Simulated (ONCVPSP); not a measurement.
## dysprosium: ONCV pseudisation with PBEsol, scalar-relativistic reference atom.

Dy (Z = 66), optimised norm-conserving Vanderbilt (ONCV), made with ONCVPSP 4.0.1 (PBEsol, scalar-relativistic). Core [Kr] 4d10, reference 4f10 5s2 5p6 6s1.5 6p0.5. Waves: 5s+6s: rc 1.80 bohr, ncon 5, nbas 9, qcut 8.3 1/bohr, 2 projectors; 5p+6p: rc 2.05 bohr, ncon 3, nbas 7, qcut 7.5 1/bohr, 2 projectors; d scattering state at 0.21 Ha: rc 2.20 bohr, ncon 3, nbas 8, qcut 4.1 1/bohr, 3 projectors, debl 3.3 Ha; 4f: rc 1.35 bohr, ncon 5, nbas 9, qcut 10.4 1/bohr, 2 projectors, debl 3.4 Ha. Local part: polynomial inside 0.95 bohr (lpopt 2, dvloc0 4 Ha). Core correction: none.

Q: Does this generation succeed?

A: No. ONCVPSP 4.0.1 stopped with "sratom123: lschfb convergence ERROR n,l,iter= 4 3 4": the all-electron bound-state solver failed for one shell.

The ONCVPSP run behind this lasted 0.08 s of wall time on one thread (processor not recorded).
